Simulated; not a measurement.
Consider the redistribution: `N[SiH2]N[SiH](N)Cl` + `CO[SiH2]Cl` → `N[SiH2]N[SiH2]Cl` + `NCO[SiH2]Cl`.

Isolated molecules relaxed with PBE0-D4/def2-TZVP; ΔE leaves out vibrations. CBS: MP2 limit from def2 TZ/QZ plus the TZ coupled-cluster correction, frozen cores. Functionals use def2-TZVPP. B3LYP here is the variant with VWN-RPA as its local correlation; programs differ in this. One conformer a species, not always the lowest.

```tsv
level	ΔE (kcal/mol)
r2SCAN-D4	26.9
ωB97X-V	26.0
B2PLYP	26.3
B3LYP	25.2
MP2/def2-TZVPP	27.9
SCS-MP2/def2-TZVPP	26.9
SCS-MP2/def2-QZVPP	27.3
CCSD/CBS(def2)	27.3
```

Question: What does CCSD(T)/CBS give? (Best estimate.)

Answer: Computed: +27.3 kcal/mol. The listed levels differ from it by -0.4, -1.3, -1.0, -2.1, 0.6, -0.4, 0.0, 0.0 kcal/mol.

Largest T1 diagnostic among the species: 0.011.

From PBE to PBE0 (25 % exact exchange), in def2-TZVPP and without D4, ΔE moves by +1.1 kcal/mol. In def2-TZVPP, CCSD(T) changes the Hartree–Fock value by +1.0 kcal/mol (the triples alone add +0.0 kcal/mol) and MP2 changes it by +2.3 kcal/mol. The D4 term adds +1.8 kcal/mol with B3LYP and +1.0 kcal/mol with PBE0; it sums over pairs of atoms, weighted by their polarisabilities, and B3LYP, whose exchange is more repulsive, gets the larger term.

CCSD(T)/CBS has its own doubt, a few kJ/mol and more with outer-core shells, so smaller differences from it don't rank the levels.

Wall times of runs on species here (9 to 14 atoms): PBE0-D4/def2-TZVPP single point (4 runs), 3.4 to 5.5 s each on 2 to 4 threads, plus one NVIDIA H100 GPU for one of the runs; PBE0-D4/def2-TZVP vibrational analysis (2 runs), 2 to 2.7 min each on 2 to 4 threads. They ran on AMD EPYC 7R13 or Arm Neoverse V1 (where recorded). Some hosts and some GPUs were shared, so the times are rough. The program was a development build.
